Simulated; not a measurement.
Two structures of C₂H₈MgO, closed shell, reached by relaxing down either side of one saddle point (PBE0-D4/def2-TZVP). Energies are electronic, without zero-point energy. Computed with an electronic-structure code (basis: def2-TZVPP and def2-QZVPP); correlated methods freeze the cores. The outer core shell of Li, Na, Mg and K is correlated. The def2 sets are not built for correlating such inner shells, so the correlated values are less sure here. Extrapolation: Hartree–Fock as exp(−7.88 √X), correlation as X^−2.97. First:

```csv
atom,x (Å),y (Å),z (Å)
Mg1,0.7854,0.6605,0.4179
O2,0.9547,2.1719,-0.5369
C3,0.7940,-0.9827,1.6875
H4,-0.7712,0.7896,-1.4889
C5,-1.2560,-0.1816,-1.3410
H6,1.4224,2.9944,-0.6204
H7,1.5762,-0.9163,2.4499
H8,-0.1602,-1.0886,2.2142
H9,0.9588,-1.9147,1.1368
H10,-1.7124,-0.2563,-0.3515
H11,-0.5484,-1.0014,-1.4792
H12,-2.0433,-0.2748,-2.0884
```

Second:

Mg1  (-0.084, -0.277, 0.030)
O2  (0.571, 1.710, -0.275)
C3  (0.961, -0.779, 1.790)
H4  (0.294, 2.297, -0.983)
C5  (-1.405, -0.577, -1.584)
H6  (1.170, 2.184, 0.307)
H7  (2.050, -0.730, 1.662)
H8  (0.720, -0.112, 2.628)
H9  (0.740, -1.794, 2.136)
H10  (-2.444, -0.347, -1.316)
H11  (-1.404, -1.616, -1.935)
H12  (-1.170, 0.041, -2.461)
(Å)

Which bonds change from the first to the second?

CH₄MgO ([CH3][Mg][OH]) + CH₄ → C₂H₆Mg ([CH3][Mg][CH3]) + H₂O (still joined by a long Mg–O bond); bonds formed: Mg1–C5, O2–H4; bonds broken: H4–C5; bonds weakened to dative contacts: Mg1–O2.

Give the saddle point's structure and its height above each. (Judge from chemistry; the value comes from the calculation.)

By the calculation: 30.64 kcal/mol above the first and 8.67 kcal/mol above the second (CCSD(T) at an estimated basis limit (MP2 extrapolated from triple and quadruple zeta, plus CCSD(T) − MP2 in triple zeta)).
```xyz
12
angstrom
Mg 0.3249 0.0716 0.2750
O 0.6583 1.7386 -0.7111
C 0.8943 -1.0197 1.9516
H -0.1837 1.1491 -1.2049
C -1.0977 -0.0770 -1.4419
H 0.5771 2.6924 -0.7063
H 1.9797 -1.1581 1.9996
H 0.5986 -0.5253 2.8834
H 0.4434 -2.0174 1.9636
H -1.9952 -0.2989 -0.8488
H -0.7367 -1.0320 -1.8465
H -1.4629 0.4767 -2.3138
```

No T1 diagnostic of these runs exceeds 0.010.

Labels in which every atom is bracketed show which atoms are joined, not bond orders.

For scale, one of the runs: CCSD(T)/def2-TZVPP, 237 basis functions (an equivalent command: `dft run in.yaml --threads 4`). Time: 120 s of wall clock on 4 CPU threads; the host was shared. Peak host memory: 4.9 GiB.
